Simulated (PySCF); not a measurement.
## From orbital energies to excitation energies

In(NHMe2)Et3, C₈H₂₂InN.
Structure used (PBE0-D3(BJ)/def2-SVP), in Å, numbered top down from 1:
```
atom  x, y, z in Å
In1    0.105   -0.251   -0.667
N2     0.067    0.027    1.742
C3     0.832   -1.012    2.415
C4    -1.299    0.148    2.228
H5     0.543    0.922    1.852
H6     1.864   -1.016    2.039
H7     0.387   -1.994    2.193
H8     0.849   -0.882    3.514
H9    -1.349    0.338    3.316
H10   -1.810    0.964    1.698
H11   -1.844   -0.784    2.017
C12    2.301   -0.327   -0.838
C13    2.832    0.265   -2.140
H14    2.647   -1.368   -0.720
H15    2.719    0.230    0.021
H16    3.936    0.261   -2.195
H17    2.472   -0.291   -3.021
H18    2.510    1.311   -2.276
C19   -0.789    1.717   -1.098
C20   -0.114    2.871   -0.365
H21   -1.870    1.692   -0.874
H22   -0.720    1.874   -2.188
H23   -0.524    3.860   -0.641
H24   -0.227    2.795    0.732
H25    0.970    2.910   -0.567
C26   -1.144   -2.056   -0.776
C27   -2.634   -1.790   -0.961
H28   -0.967   -2.648    0.141
H29   -0.761   -2.683   -1.599
H30   -3.234   -2.718   -1.004
H31   -3.054   -1.178   -0.145
H32   -2.837   -1.237   -1.893
```

The calculation used TDDFT B3LYP/def2-SVPD, vertical, gas phase, core orbitals frozen in the response, def2 core potentials past Kr (PySCF 2.14.0, density-fitted response routines). Spin–orbit coupling is left out.

Orbital energies (eV): HOMO-3 -8.83, HOMO-2 -7.38, HOMO-1 -5.84, HOMO -5.76, LUMO -0.30, LUMO+1 0.13, LUMO+2 0.52.

Computed singlets:

```json
{"state": "S1", "E (eV)": "4.76", "f": "0.016"}
{"state": "S2", "E (eV)": "4.87", "f": "0.024"}
{"state": "S3", "E (eV)": "5.08", "f": "0.015"}
{"state": "S4", "E (eV)": "5.17", "f": "0.012"}
{"state": "S5", "E (eV)": "5.60", "f": "0.0010"}
{"state": "S6", "E (eV)": "5.63", "f": "0.0031"}
{"state": "S7", "E (eV)": "5.66", "f": "0.0017"}
{"state": "S8", "E (eV)": "5.73", "f": "0.017"}
{"state": "S9", "E (eV)": "6.07", "f": "0.0057"}
{"state": "S10", "E (eV)": "6.17", "f": "0.0025"}
```

Task: Assign a leading configuration to S1, S2, S3, S4, S5 and S6 and set E beside the orbital difference Δε.

Result: 

```json
{"state": "S1", "leading configuration": "HOMO→LUMO", "weight": "0.98", "Δε (eV)": "5.47", "E (eV)": "4.76", "E − Δε (eV)": "-0.71", "f": "0.016", "other configurations": "–"}
{"state": "S2", "leading configuration": "HOMO-1→LUMO", "weight": "0.98", "Δε (eV)": "5.54", "E (eV)": "4.87", "E − Δε (eV)": "-0.67", "f": "0.024", "other configurations": "–"}
{"state": "S3", "leading configuration": "HOMO→LUMO+1", "weight": "0.97", "Δε (eV)": "5.90", "E (eV)": "5.08", "E − Δε (eV)": "-0.82", "f": "0.015", "other configurations": "–"}
{"state": "S4", "leading configuration": "HOMO-1→LUMO+1", "weight": "0.96", "Δε (eV)": "5.97", "E (eV)": "5.17", "E − Δε (eV)": "-0.80", "f": "0.012", "other configurations": "–"}
{"state": "S5", "leading configuration": "HOMO→LUMO+2", "weight": "0.94", "Δε (eV)": "6.28", "E (eV)": "5.60", "E − Δε (eV)": "-0.69", "f": "0.0010", "other configurations": "–"}
{"state": "S6", "leading configuration": "HOMO-1→LUMO+2", "weight": "0.89", "Δε (eV)": "6.36", "E (eV)": "5.63", "E − Δε (eV)": "-0.73", "f": "0.0031", "other configurations": "–"}
```

E − Δε runs from -0.82 to -0.67 eV. Among themselves, these states come in the order of their orbital differences.

H and L stand for HOMO and LUMO. The other states: S7 5.66 eV, f 0.0017, H→L+3 (89%); S8 5.73 eV, f 0.017, H-1→L+3 (91%); S9 6.07 eV, f 0.0057, H→L+4 (90%); S10 6.17 eV, f 0.0025, H-1→L+4 (59%), H-1→L+5 (26%).

Task: Which computed triplets share their leading configuration (75% or more) with a singlet, and how far apart are the partners?

Result: 

```csv
configuration,triplet,E(T) (eV),singlet,E(S) (eV),E(S) − E(T) (eV)
HOMO→LUMO,T1,4.60,S1,4.76,+0.16
HOMO-1→LUMO,T2,4.67,S2,4.87,+0.20
HOMO→LUMO+1,T3,4.92,S3,5.08,+0.15
HOMO-1→LUMO+1,T4,5.04,S4,5.17,+0.13
```

The 4 triplets are Tamm–Dancoff values, the singlets full response.

Summed over the main configurations (up to three a state, each over 8%) of all 10 singlets, the electron leaves HOMO with weight 4.68 and HOMO-1 with weight 4.61.

On 2 threads, Intel Xeon at 2.50 GHz (x86_64), shared host with 64 logical CPUs at a one-minute load of 57, this took 6.2 min wall, 13 min CPU (with the writing of density and orbital grids) and 2.9 GiB of memory at its peak.

One conformer stands for the species.
